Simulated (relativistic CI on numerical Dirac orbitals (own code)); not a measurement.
# Db³³⁺: q coefficients and field-shift factors

Computed by Dirac-Coulomb-Breit CI, separate exchange-only KLI orbitals for each configuration, derivatives by finite differences, unscaled Slater integrals, QED left out (own radial code, finite nucleus).

Configurations in the expansion (outside the closed core [Kr] 4d10 4f14 5s2): 5p6 5d4, 5p6 5d3 5f, 5p5 5d5, 5p6 5d2 5f2, 5p6 5d2 6s2. Levels of other configurations are missing.

With x = (α/α₀)² − 1 an excitation energy changes as ω = ω₀ + qx; K = 2q/ω₀ is the relative enhancement. Terms are leading LS components, so labels can repeat. The field-shift factor is F = δν/δ⟨r²⟩ for the transition from the lowest level.

Lowest level 5p6 5d4 3P_0.

| Level | ω₀ (cm⁻¹) | q (cm⁻¹) | K | F (GHz/fm²) |
| --- | --- | --- | --- | --- |
| 5p6 5d4 5D_1 | 188422 | 214600 | 2.28 | 49.3 |
| 5p6 5d4 3F_4 | 222468 | 213900 | 1.92 | 51.2 |
| 5p6 5d4 5D_2 | 227396 | 219800 | 1.93 | 52.6 |
| 5p6 5d4 3F_3 | 235675 | 217800 | 1.85 | 52.7 |
| 5p6 5d4 5D_0 | 398634 | 428100 | 2.15 | 99.9 |
| 5p6 5d4 5D_2 | 399471 | 423300 | 2.12 | 99 |
| 5p6 5d4 3H_4 | 409731 | 429200 | 2.1 | 101 |
| 5p6 5d4 5D_3 | 412323 | 429300 | 2.08 | 101 |
| 5p6 5d4 3H_5 | 425638 | 427100 | 2.01 | 101 |
| 5p6 5d4 3D_1 | 433451 | 430900 | 1.99 | 102 |
| 5p6 5d4 1I_6 | 435939 | 427300 | 1.96 | 102 |
| 5p6 5d4 3F_3 | 442311 | 425700 | 1.92 | 102 |
| 5p6 5d4 3G_4 | 446736 | 428900 | 1.92 | 103 |

At this charge energies of transitions that change n are usually good to better than 1 %, and those within a shell (Δn = 0) to a few per cent. Terms inside the open d or f shell come out 10 to 20 % too wide with unscaled integrals.
